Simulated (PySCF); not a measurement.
Cl4Ge, triplet, at a GFN2-xTB geometry (a higher spin typed on purpose: for a closed-shell molecule this is an excited state); M062X/6-31G, IEF-PCM(tetrahydrofuran) (PySCF).

Input for PySCF:
```python
from pyscf import gto, scf, dft, solvent

mol = gto.Mole()
mol.atom = '''
    Cl   -0.620043   -1.439013   -1.903396
    Ge   -0.091571   -0.507329    0.072011
    Cl    2.094631   -0.437247    0.096864
    Cl   -0.599080    1.750982   -0.438356
    Cl   -0.703139    1.080251    2.109338
'''
mol.basis = '6-31g'
mol.charge = 0
mol.spin = 2
mol.verbose = 4
mol.build()

mf = dft.UKS(mol)
mf.xc = 'm062x'
mf = mf.PCM()
mf.with_solvent.method = 'IEF-PCM'
mf.with_solvent.eps = 7.4257
mf.kernel()
```

The log (banner, timings and long lists left out):

```
PySCF version 2.14.0

[INPUT] verbose = 4
[INPUT] num. atoms = 5
[INPUT] num. electrons = 100
[INPUT] charge = 0
[INPUT] spin (= nelec alpha-beta = 2S) = 2
[INPUT] symmetry False subgroup None
[INPUT] Mole.unit = angstrom
[INPUT] Symbol           X                Y                Z      unit          X                Y                Z       unit  Magmom
[INPUT]  1 Cl    -0.620043000000  -1.439013000000  -1.903396000000 AA   -1.171711455454  -2.719340459689  -3.596897146593 Bohr   0.0
[INPUT]  2 Ge    -0.091571000000  -0.507329000000   0.072011000000 AA   -0.173044110953  -0.958712865049   0.136081067956 Bohr   0.0
[INPUT]  3 Cl     2.094631000000  -0.437247000000   0.096864000000 AA    3.958278922024  -0.826277078788   0.183046431330 Bohr   0.0
[INPUT]  4 Cl    -0.599080000000   1.750982000000  -0.438356000000 AA   -1.132097126704   3.308876429043  -0.828372785060 Bohr   0.0
[INPUT]  5 Cl    -0.703139000000   1.080251000000   2.109338000000 AA   -1.328740137501   2.041378535788   3.986071124138 Bohr   0.0

nuclear repulsion = 751.099370510353
number of shells = 39
number of NR pGTOs = 274
number of NR cGTOs = 79
basis = 6-31g
ecp = {}

******** <class 'pyscf.solvent._attach_solvent.PCMUKS'> ********
method = PCMUKS
initial guess = minao
damping factor = 0
level_shift factor = 0
DIIS = <class 'pyscf.scf.diis.CDIIS'>
diis_start_cycle = 1
diis_space = 8
diis_damp = 0
SCF conv_tol = 1e-09
SCF conv_tol_grad = None
SCF max_cycles = 50
direct_scf = True
direct_scf_tol = 1e-13
number electrons alpha = 51  beta = 49
XC library pyscf.dft.libxc version 7.1.2
    S. Lehtola, C. Steigemann, M. J. T. Oliveira, and M. A. L. Marques,  SoftwareX 7, 1–5 (2018)
XC functionals = m062x
    Y. Zhao and D. G. Truhlar,  Theor. Chem. Acc. 120, 215 (2008)
    Y. Zhao and D. G. Truhlar,  Theor. Chem. Acc. 120, 215 (2008)
radial grids:
    Treutler-Ahlrichs [JCP 102, 346 (1995); DOI:10.1063/1.469408] (M4) radial grids

becke partition: Becke, JCP 88, 2547 (1988); DOI:10.1063/1.454033
pruning grids: <function nwchem_prune>
grids dens level: 3
symmetrized grids: False
atomic radii adjust function: <function treutler_atomic_radii_adjust>
small_rho_cutoff = 0
******** <class 'pyscf.solvent.pcm.PCM'> (In testing) ********

WARN: PCM is an experimental feature. It is still in testing.
Features and APIs may be changed in the future.

lebedev_order = 29 (302 grids per sphere)
eps = 7.4257
frozen = False
Set gradient conv threshold to 3.16228e-05
tot grids = 96160
PCM E_diel = -0.000293730993470766
Solvent Energy = -0.000293730993470766
init E= -3916.82146984911

PCM E_diel = -0.0190386734181423
Solvent Energy = -0.0190386734181423
cycle= 1 E= -3917.2018056653  delta_E= -0.38  |g|= 0.293  |ddm|=  1.9
PCM E_diel = -0.0017599987807153
Solvent Energy = -0.0017599987807153
cycle= 2 E= -3917.23269554101  delta_E= -0.0309  |g|= 0.273  |ddm|= 1.22
PCM E_diel = -0.00631538665513494
Solvent Energy = -0.00631538665513494
cycle= 3 E= -3917.28989055908  delta_E= -0.0572  |g|= 0.0359  |ddm|= 0.486
PCM E_diel = -0.00660421350409802
Solvent Energy = -0.00660421350409802
cycle= 4 E= -3917.29067860977  delta_E= -0.000788  |g|= 0.0115  |ddm|= 0.0652
PCM E_diel = -0.00664683585617248
Solvent Energy = -0.00664683585617248
cycle= 5 E= -3917.29091926738  delta_E= -0.000241  |g|= 0.00455  |ddm|= 0.0557
PCM E_diel = -0.00666116041084473
Solvent Energy = -0.00666116041084473
cycle= 6 E= -3917.29096813446  delta_E= -4.89e-05  |g|= 0.00299  |ddm|= 0.0182
PCM E_diel = -0.0066538019713033
Solvent Energy = -0.0066538019713033
cycle= 7 E= -3917.29098885143  delta_E= -2.07e-05  |g|= 0.00125  |ddm|= 0.011
PCM E_diel = -0.00667228373735316
Solvent Energy = -0.00667228373735316
cycle= 8 E= -3917.29099901005  delta_E= -1.02e-05  |g|= 0.000668  |ddm|= 0.00967
PCM E_diel = -0.00668096423844399
Solvent Energy = -0.00668096423844399
cycle= 9 E= -3917.29100152795  delta_E= -2.52e-06  |g|= 0.000204  |ddm|= 0.00565
PCM E_diel = -0.00668354043315942
Solvent Energy = -0.00668354043315942
cycle= 10 E= -3917.29100179193  delta_E= -2.64e-07  |g|= 0.000124  |ddm|= 0.00157
PCM E_diel = -0.00668407138656445
Solvent Energy = -0.00668407138656445
cycle= 11 E= -3917.29100185952  delta_E= -6.76e-08  |g|= 6.37e-05  |ddm|= 0.000709
PCM E_diel = -0.00668553267604303
Solvent Energy = -0.00668553267604303
cycle= 12 E= -3917.2910018888  delta_E= -2.93e-08  |g|= 2.91e-05  |ddm|= 0.000577
PCM E_diel = -0.00668524870363555
Solvent Energy = -0.00668524870363555
cycle= 13 E= -3917.29100189472  delta_E= -5.91e-09  |g|= 1.36e-05  |ddm|= 0.000236
PCM E_diel = -0.0066852992813528
Solvent Energy = -0.0066852992813528
cycle= 14 E= -3917.29100189625  delta_E= -1.53e-09  |g|= 6.51e-06  |ddm|= 0.000132
PCM E_diel = -0.00668532367435434
Solvent Energy = -0.00668532367435434
cycle= 15 E= -3917.29100189666  delta_E= -4.1e-10  |g|= 3.13e-06  |ddm|= 6.6e-05
PCM E_diel = -0.00668527301707124
Solvent Energy = -0.00668527301707124
Extra cycle  E= -3917.29100189667  delta_E= -1e-11  |g|= 2.49e-06  |ddm|= 1.47e-05
converged SCF energy = -3917.29100189667  <S^2> = 2.0096528  2S+1 = 3.0064283
```
